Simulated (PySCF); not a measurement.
This PySCF input asks for the NMR shieldings of `C[AsH][C@@H]1C[SiH2]1`, C3H9AsSi; the geometry comes from GFN2-xTB.

```python
import basis_set_exchange as bse
import numpy as np
from pyscf import gto, dft
from pyscf.prop import nmr

atoms = """
C     2.321742   -0.425435    0.160960
As    0.703956   -1.224590   -0.636270
C    -0.581468   -0.077887    0.302379
C    -2.039637   -0.103436   -0.188065
Si   -1.171643    1.537178   -0.477407
H     3.186871   -1.067885    0.001451
H     2.195959   -0.264433    1.230485
H     2.520463    0.535271   -0.314860
H     0.633097   -2.350193    0.377798
H    -0.468031   -0.087072    1.384413
H    -2.797992   -0.205308    0.577110
H    -2.236233   -0.754674   -1.032421
H    -0.748943    1.853247   -1.833373
H    -1.518821    2.634744    0.410701
"""
names = dict.fromkeys(["C", "As", "Si", "H"], "pcSseg-1")
basis = {el: gto.basis.parse(bse.get_basis(n, elements=[el], fmt="nwchem")) for el, n in names.items()}
mol = gto.M(atom=atoms, basis=basis, charge=0, verbose=0)
mf = dft.RKS(mol, xc="PBE0")
mf.grids.level = 2
mf.grids.alignment = dft.numint.BLKSIZE   # the property module wants whole blocks of grid points
mf.conv_tol = 1e-9
mf.kernel()

calc = nmr.RKS(mf)   # GIAO
C = mf.mo_coeff
Co = C[:, mf.mo_occ > 0]
resp = mf.gen_response(singlet=True, hermi=2)
def vind(x):   # induced exchange potential for any number of trial vectors
    d = np.einsum("pi,xij,qj->xpq", C, 2 * x.reshape(-1, C.shape[1], Co.shape[1]), Co, optimize=True)
    return np.einsum("xpq,pi,qj->xij", resp(d - d.transpose(0, 2, 1)), C, Co, optimize=True).ravel()
mo1, _ = nmr.rhf.solve_mo1(calc, with_cphf=vind)
sigma = calc.kernel(mo1)
for i, s in enumerate(sigma):   # ppm
    w = np.linalg.eigvalsh((s + s.T) / 2)
    print("%2d %-2s iso %8.1f  s11 %8.1f  s22 %8.1f  s33 %8.1f" % (i, mol.atom_pure_symbol(i), w.mean(), *w))
```

**Question.** What does it print?

**Answer.** 
```
 0 C  iso    178.3  s11    162.4  s22    181.6  s33    191.1
 1 As iso   1509.1  s11   1359.1  s22   1531.1  s33   1637.3
 2 C  iso    180.2  s11    142.7  s22    182.6  s33    215.4
 3 C  iso    186.7  s11    155.5  s22    192.0  s33    212.5
 4 Si iso    502.9  s11    383.8  s22    411.7  s33    713.1
 5 H  iso     30.8  s11     25.1  s22     27.0  s33     40.1
 6 H  iso     30.2  s11     24.8  s22     28.2  s33     37.5
 7 H  iso     30.6  s11     25.5  s22     28.7  s33     37.7
 8 H  iso     27.3  s11     20.2  s22     23.4  s33     38.2
 9 H  iso     30.3  s11     22.9  s22     28.7  s33     39.4
10 H  iso     30.7  s11     24.8  s22     26.1  s33     41.3
11 H  iso     31.1  s11     24.6  s22     29.0  s33     39.7
12 H  iso     29.3  s11     23.8  s22     27.7  s33     36.5
13 H  iso     29.1  s11     23.6  s22     26.0  s33     37.7
```

These numbers come from an equivalent density-fitted implementation of the same equations, which agrees with the script to about 0.01 ppm for H and up to a few tenths of a ppm for heavy atoms, so last digits may differ.

Relativistic effects, spin–orbit coupling among them, are left out; they matter for As and for the light atoms bonded to it.

Size and cost of the density-fitted run: 161 basis functions, 29 s wall time on 1 thread of an Arm Neoverse V1, shared host; peak memory 0.8 GiB.
